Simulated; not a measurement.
`NC[O][GeH3]` + `OC=[Se]` → `NCOC=[Se]` + `[OH][GeH3]`  (substitution at a C–O bond)

Gas-phase electronic energies from the program, PBE0-D4/def2-TZVP geometries. CCSD(T)/CBS adds triple-zeta CCSD(T) − MP2 to the extrapolated MP2 energy (def2 sets, frozen cores). Functionals use def2-TZVPP. B3LYP here is the variant with VWN-RPA as its local correlation; programs differ in this. For Ge, Se outer-core shells are correlated without core-valence functions, which leaves a few kJ/mol of doubt a bond. Scalar relativity is left out up to krypton. One conformer a species, not always the lowest.

| level | ΔE (kJ/mol) | difference from CCSD(T)/CBS |
| --- | --- | --- |
| PBE-D4 | -33.0 | 2.3 |
| r2SCAN-D4 | -35.4 | -0.1 |
| PBE0-D4 | -34.3 | 1.0 |
| B3LYP-D4 | -33.6 | 1.7 |
| ωB97X-V | -35.0 | 0.3 |
| ωB97M-V | -34.8 | 0.5 |
| B2PLYP | -34.8 | 0.5 |
| PBE | -32.0 | 3.3 |
| r2SCAN | -35.1 | 0.2 |
| PBE0 | -33.5 | 1.8 |
| B3LYP | -32.0 | 3.3 |
| HF/def2-TZVPP | -33.7 | 1.6 |
| MP2/def2-TZVPP | -37.5 | -2.2 |
| SCS-MP2/def2-TZVPP | -35.0 | 0.3 |
| CCSD/def2-TZVPP | -32.9 | 2.4 |
| CCSD(T)/def2-TZVPP | -34.1 | 1.2 |
| HF/def2-QZVPP | -33.2 | 2.1 |
| MP2/def2-QZVPP | -38.0 | -2.7 |
| SCS-MP2/def2-QZVPP | -35.6 | -0.3 |
| HF/CBS(def2) | -33.2 | 2.1 |
| MP2/CBS(def2) | -38.7 | -3.4 |
| CCSD/CBS(def2) | -34.1 | 1.2 |
| CCSD(T)/CBS | -35.3 | 0 |

Largest T1 diagnostic among the species: 0.017.

CCSD(T)/CBS has its own doubt, a few kJ/mol and more with outer-core shells, so smaller differences from it don't rank the levels.

Wall times of runs on species here (5 to 11 atoms): PBE-D4/def2-TZVPP single point (4 runs), 0.4 to 2.6 s each; B97M-V/def2-TZVPP single point (2 runs), 1.1 to 6 s each; PBE0-D4/def2-TZVP relaxation (4 runs), 2.2 to 32 s each; CCSD(T)/def2-TZVPP single point (4 runs), 2.5 s to 3.7 min each. They ran on 2 to 4 threads of various Arm Neoverse and Intel Xeon processors. The hosts were shared, and the program was a development build.
